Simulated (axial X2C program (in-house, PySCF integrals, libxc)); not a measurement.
## Spin–orbit effects down a group: molecules with B, HF

Computed with an axial X2C code built on PySCF integrals, spin-free (one-electron X2C) or two-component (2c: spin–orbit coupling with atomic mean-field Coulomb and Gaunt terms, which also bring small scalar terms), in Dyall basis sets with cores contracted in-house; open shells are unrestricted.

Basis sets: At dyall-cv3z, B dyall-v3z, Br dyall-cv3z, Cl dyall-av3z, F dyall-av3z, I dyall-cv3z.

```tsv
molecule	spin-free state	Re (Å)	ωe (cm⁻¹)	De (eV)	2c state	Re 2c (Å)	ωe 2c (cm⁻¹)	De 2c (eV)
BF	M_S = 0, Λ = 0	1.248	1486.5	5.93	Ω = 0	1.248	1486.8	5.92
BCl	M_S = 0, Λ = 0	1.721	850.4	3.76	Ω = 0	1.721	850.2	3.69
BBr	?	?	?	?	?	?	?	?
BI	M_S = 0, Λ = 0	2.155	566.5	2.21	Ω = 0	2.158	563.3	1.88
BAt	M_S = 0, Λ = 0	2.252	524.1	1.87	Ω = 0	2.275	501.7	1.10
```

Question: Estimate the 2c Re and ωe of BBr as the mean of its neighbours in the table.

Answer: Re ≈ 1.940 Å, ωe ≈ 706.8 cm⁻¹. The HF runs give the row below, so the estimate misses by 0.042 Å and 21.0 cm⁻¹.

| molecule | spin-free state | Re (Å) | ωe (cm⁻¹) | De (eV) | 2c state | Re 2c (Å) | ωe 2c (cm⁻¹) | De 2c (eV) |
| --- | --- | --- | --- | --- | --- | --- | --- | --- |
| BBr | M_S = 0, Λ = 0 | 1.896 | 686.6 | 3.04 | Ω = 0 | 1.897 | 685.7 | 2.87 |

Each entry is the lowest single determinant of a limited PBE0 search at one distance. De goes to single-determinant-based atoms at the same level (for ions the charge split of lowest energy) and is withheld (n/a) where an atom does not fit its ground term or J level. Main or longest-lived isotopes. Some light 2c atoms are not at their ground J level, so De misses part of their lowering (0.04 eV or less).

Run times: 10 timed runs behind this (inputs of 2 atoms) needed 0.35 to 5.3 s of wall time each (median 1.2 s), on one thread of various AMD EPYC, Arm Neoverse and Intel Xeon processors. The hosts were shared with other jobs, which can slow a run.
